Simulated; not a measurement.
Values are calculated unless marked as measured or tabulated.
All-electron atom: Nb III in [Kr] 4d3 (the NIST ground configuration).

Level of theory: non-relativistic Kohn-Sham, PBE, spin-polarised, spherical densities, point nucleus; open shells are filled with parallel spins first (spin-orbit coupling, left out, can overturn this in heavy ions); relativity is left out, which matters for an element this heavy (a radial shooting solver on a logarithmic mesh with Libxc functionals).

Energy parts (hartree):
part                       energy
total                 -3754.33848
kinetic                3752.55687
electron-nucleus      -8916.93162
Hartree                1526.24443
exchange-correlation   -116.20816

Orbitals (lengths in bohr, moments of r in powers of bohr):
[
 {"orbital": "1s down", "occ.": "1", "eigenvalue (hartree)": "-675.3413", "<r>": "0.03720", "<1/r>": "40.49"},
 {"orbital": "1s up", "occ.": "1", "eigenvalue (hartree)": "-675.3409", "<r>": "0.03720", "<1/r>": "40.49"},
 {"orbital": "2s up", "occ.": "1", "eigenvalue (hartree)": "-93.49612", "<r>": "0.1629", "<1/r>": "9.106"},
 {"orbital": "2s down", "occ.": "1", "eigenvalue (hartree)": "-93.48442", "<r>": "0.1629", "<1/r>": "9.107"},
 {"orbital": "2p up", "occ.": "3", "eigenvalue (hartree)": "-85.95517", "<r>": "0.1398", "<1/r>": "9.098"},
 {"orbital": "2p down", "occ.": "3", "eigenvalue (hartree)": "-85.94681", "<r>": "0.1398", "<1/r>": "9.098"},
 {"orbital": "3s up", "occ.": "1", "eigenvalue (hartree)": "-16.07995", "<r>": "0.4549", "<1/r>": "3.138"},
 {"orbital": "3s down", "occ.": "1", "eigenvalue (hartree)": "-16.07439", "<r>": "0.4549", "<1/r>": "3.137"},
 {"orbital": "3p up", "occ.": "3", "eigenvalue (hartree)": "-13.21483", "<r>": "0.4509", "<1/r>": "3.043"},
 {"orbital": "3p down", "occ.": "3", "eigenvalue (hartree)": "-13.20833", "<r>": "0.4508", "<1/r>": "3.043"},
 {"orbital": "3d up", "occ.": "5", "eigenvalue (hartree)": "-7.98057", "<r>": "0.4321", "<1/r>": "2.856"},
 {"orbital": "3d down", "occ.": "5", "eigenvalue (hartree)": "-7.97014", "<r>": "0.4320", "<1/r>": "2.856"},
 {"orbital": "4s up", "occ.": "1", "eigenvalue (hartree)": "-2.70548", "<r>": "1.186", "<1/r>": "1.138"},
 {"orbital": "4s down", "occ.": "1", "eigenvalue (hartree)": "-2.63608", "<r>": "1.178", "<1/r>": "1.147"},
 {"orbital": "4p up", "occ.": "3", "eigenvalue (hartree)": "-1.91494", "<r>": "1.305", "<1/r>": "1.023"},
 {"orbital": "4p down", "occ.": "3", "eigenvalue (hartree)": "-1.83860", "<r>": "1.296", "<1/r>": "1.032"},
 {"orbital": "4d up", "occ.": "3", "eigenvalue (hartree)": "-0.74457", "<r>": "1.821", "<1/r>": "0.7238"},
 {"orbital": "4d down", "occ.": "0", "eigenvalue (hartree)": "-0.66084", "<r>": "1.836", "<1/r>": "0.7223"},
 {"orbital": "5s up", "occ.": "0", "eigenvalue (hartree)": "-0.62355", "<r>": "3.085", "<1/r>": "0.4179"},
 {"orbital": "5p up", "occ.": "0", "eigenvalue (hartree)": "-0.45927", "<r>": "3.638", "<1/r>": "0.3521"}
]

The highest occupied level is 4d up at -20.261 eV. The density falls to 0.001 e/bohr^3 at r = 3.60 bohr. For comparison, the ionisation energy in NIST's Atomic Spectra Database is 25.040 eV (semi-empirical). In exact Kohn-Sham theory the highest level is minus the ionisation energy, but local and semilocal functionals leave it too shallow, through self-interaction and a potential that decays too fast; potentials with the right tail come closer. Virial ratio -V/T = 2.00047.

Run on one thread of a shared host, so times are rough (Arm Neoverse V2): 0.17 s of CPU time, 0.17 s wall, 14 iterations on 2541 mesh points.
